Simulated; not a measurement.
Reactions of `FC[SiH2][InH2]`.

Program: an electronic-structure code. Geometries: PBE0-D4/def2-TZVP. ΔE: electronic, gas phase. CCSD(T)/CBS adds triple-zeta CCSD(T) − MP2 to the extrapolated MP2 energy (def2 sets, frozen cores). This one scheme is used for every species. Functionals use def2-TZVPP. def2 core potentials past Kr. For Br, In outer-core shells are correlated without core-valence functions, which leaves a few kJ/mol of doubt a bond. Scalar relativity is left out up to krypton. Each species was taken in one conformer, which may not be the lowest.

| reaction | PBE0-D4 (eV) |
| --- | --- |
| `FC[SiH2][InH2]` + HBr → `[Br][InH2]` + `FC[SiH3]` | -1.15 |
| `FC[SiH2][InH2]` + CH₃SH → `CS[SiH2]CF` + `[InH3]` | -0.26 |
| `FC[SiH2][InH2]` + `BC(=N)CF` → `B[SiH2][InH2]` + `N=C(CF)CF` | -0.31 |
| `FC[SiH2][InH2]` + `NCF` → `N[CH](F)[InH2]` + `FC[SiH3]` | 0.85 |
| `FC[SiH2][InH2]` + `[CH3][Zn][CH2]S` → `[CH3][Zn][CH2][InH2]` + `FC[SiH2]S` | -0.79 |
| `FC[SiH2][InH2]` → `C[SiH](F)[InH2]` | -2.33 |
| `FC[SiH2][InH2]` + `O[SiH3]` → `FC[SiH2]O[SiH3]` + `[InH3]` | -0.67 |
| `FC[SiH2][InH2]` + `C=N` → `C=N[SiH2]CF` + `[InH3]` | 0.03 |
| `FC[SiH2][InH2]` + NH₃ → `N[SiH2][InH2]` + `CF` | -0.50 |
| `FC[SiH2][InH2]` → `F[CH2][InH2]` + `[SiH2]` | 3.15 |

**Question.** Give the CCSD(T)/CBS values in the same order. (Best estimate.)

**Answer.** The program gave: -1.20, -0.22, -0.18, 0.80, -0.88, -2.42, -0.74, 0.02, -0.50, 2.99 eV.

Largest T1 diagnostic: 0.015, for `B[SiH2][InH2]`.

Wall times of runs on species here (2 to 12 atoms): PBE0-D4/def2-TZVPP single point (25 runs), 0.25 to 4.5 s each; PBE0-D4/def2-TZVP relaxation (25 runs), 1.3 s to 1.7 min each; CCSD(T)/def2-TZVPP single point (23 runs), 0.35 s to 4.5 min each; PBE0-D4/def2-TZVP vibrational analysis (22 runs), 0.9 s to 3.6 min each. They ran on 2 to 4 threads of various AMD EPYC, Arm Neoverse and Intel Xeon processors (where recorded). Some hosts were shared, and the program was a development build.
